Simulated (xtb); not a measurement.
xtb input (GFN2-xTB):

```bash
xtb mol.xyz --gfn 2 --sp --chrg -1 --uhf 0
```
mol.xyz:
```
4

Sn     0.00131455    -0.00152662     0.05631125
H     -1.50929496    -0.22596275    -0.91061453
H      0.93871414    -1.13670721    -0.99245238
H      0.50485334     1.43900107    -0.91249563
```

End of the output:

```
         :::::::::::::::::::::::::::::::::::::::::::::::::::::
         ::                     SUMMARY                     ::
         :::::::::::::::::::::::::::::::::::::::::::::::::::::
         :: total energy              -3.831043866813 Eh    ::
         :: gradient norm              0.029246925758 Eh/a0 ::
         :: HOMO-LUMO gap              6.045648330432 eV    ::
         ::.................................................::
         :: SCC energy                -3.834485978528 Eh    ::
         :: -> isotropic ES            0.125067582685 Eh    ::
         :: -> anisotropic ES          0.006182756907 Eh    ::
         :: -> anisotropic XC          0.000948964576 Eh    ::
         :: -> dispersion             -0.003734886481 Eh    ::
         :: repulsion energy           0.003442111715 Eh    ::
         :: add. restraining           0.000000000000 Eh    ::
         :: total charge              -1.000000000000 e     ::
         :::::::::::::::::::::::::::::::::::::::::::::::::::::

           -------------------------------------------------
          |                Property Printout                |
           -------------------------------------------------

    * Orbital Energies and Occupations

         #    Occupation            Energy/Eh            Energy/eV
      -------------------------------------------------------------
         1        2.0000           -0.4525168             -12.3136
         2        2.0000           -0.1810143              -4.9257
         3        2.0000           -0.1810143              -4.9257
         4        2.0000           -0.1391185              -3.7856 (HOMO)
         5                          0.0830550               2.2600 (LUMO)
         6                          0.0830550               2.2600
         7                          0.2123951               5.7796
         8                          0.2175727               5.9205
         9                          0.2175727               5.9205
        10                          0.2607617               7.0957
        11                          0.7186497              19.5555
        12                          0.7186497              19.5555
      -------------------------------------------------------------
                  HL-Gap            0.2221735 Eh            6.0456 eV
             Fermi-level           -0.0280317 Eh           -0.7628 eV

     #   Z          covCN         q      C6AA      α(0)
     1  50 Sn       2.650    -0.032   406.622    39.941
     2   1 H        0.883    -0.323    26.999     8.133
     3   1 H        0.883    -0.323    26.999     8.133
     4   1 H        0.883    -0.323    26.999     8.133

 Mol. C6AA /au·bohr⁶  :       1266.259087
Note: The following floating-point exceptions are signalling: IEEE_DENORMAL
normal termination of xtb
 Mol. C8AA /au·bohr⁸  :      77992.285592
 Mol. α(0) /au        :         64.341338

Wiberg/Mayer (AO) data.
largest (>0.10) Wiberg bond orders for each atom

 ---------------------------------------------------------------------------
     #   Z sym  total        # sym  WBO       # sym  WBO       # sym  WBO
 ---------------------------------------------------------------------------
     1  50 Sn   2.656 --     4 H    0.885     3 H    0.885     2 H    0.885
     2   1 H    0.896 --     1 Sn   0.885
     3   1 H    0.896 --     1 Sn   0.885
     4   1 H    0.896 --     1 Sn   0.885
 ---------------------------------------------------------------------------

Topologies differ in total number of bonds
Writing topology from bond orders to xtbtopo.mol

molecular dipole:
                 x           y           z       tot (Debye)
 q only:        0.040      -0.046       1.713
   full:        0.044      -0.051       1.886       4.796
molecular quadrupole (traceless):
                xx          xy          yy          xz          yz          zz
 q only:       -0.442      -0.001      -0.441       0.031      -0.036       0.883
  q+dip:       -0.390      -0.001      -0.389       0.027      -0.032       0.779
   full:        0.015       0.000       0.015      -0.001       0.001      -0.029

           -------------------------------------------------
          | TOTAL ENERGY               -3.831043866813 Eh   |
          | GRADIENT NORM               0.029246925758 Eh/α |
          | HOMO-LUMO GAP               6.045648330432 eV   |
           -------------------------------------------------

------------------------------------------------------------------------
------------------------------------------------------------------------
 total:
 SCF:
```
